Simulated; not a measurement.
C₂H₉AlSi⁺, that is AlMe2(SiH3) with one electron fewer. The state is a doublet with charge 1. Geometry PBE0-D4/def2-SVP, that of the neutral singlet.

Cartesian coordinates in Å:
```
Al -0.112 0.106 -0.123
C -0.706 -0.809 -1.751
H -1.438 -0.225 -2.333
H -1.151 -1.793 -1.526
H 0.157 -1.009 -2.412
C -0.580 1.983 0.190
H -1.677 2.093 0.267
H -0.270 2.607 -0.666
H -0.137 2.414 1.101
Si 1.243 -1.135 1.522
H 2.604 -0.524 1.700
H 1.461 -2.573 1.149
H 0.605 -1.134 2.882
```

(1) Estimate the α-spin orbital energies around the gap (eV) with PBE-D4/def2-TZVP, r2SCAN-D4/def2-TZVP, PBE0-D4/def2-TZVP.

Answers

(1) 
| orbital | PBE-D4/def2-TZVP | r2SCAN-D4/def2-TZVP | PBE0-D4/def2-TZVP |
| --- | --- | --- | --- |
| HOMO−5 | -14.27 | -14.64 | -15.73 |
| HOMO−4 | -14.20 | -14.55 | -15.63 |
| HOMO−3 | -13.61 | -13.99 | -15.05 |
| HOMO−2 | -13.56 | -13.93 | -15.00 |
| HOMO−1 | -12.30 | -12.68 | -13.59 |
| HOMO | -11.99 | -12.28 | -13.22 |
| LUMO | -7.55 | -7.35 | -6.80 |
| LUMO+1 | -5.90 | -5.71 | -5.15 |
| LUMO+2 | -5.44 | -4.99 | -4.62 |
| LUMO+3 | -4.42 | -4.03 | -3.56 |
| LUMO+4 | -4.17 | -3.68 | -3.38 |
| LUMO+5 | -3.71 | -3.12 | -2.88 |
| β HOMO | -11.69 | -11.89 | -12.71 |
| β LUMO | -11.44 | -11.36 | -10.81 |

Wall time of the runs with 13 atoms in the input: PBE-D4/def2-TZVP single point, 2.7 s; PBE0-D4/def2-TZVP single point, 4.4 s; r2SCAN-D4/def2-TZVP single point, 6 s. They ran on 4 threads of Arm Neoverse V1. This isn't a like-for-like benchmark. The hosts were shared, so the times are rough. The program was a development build.
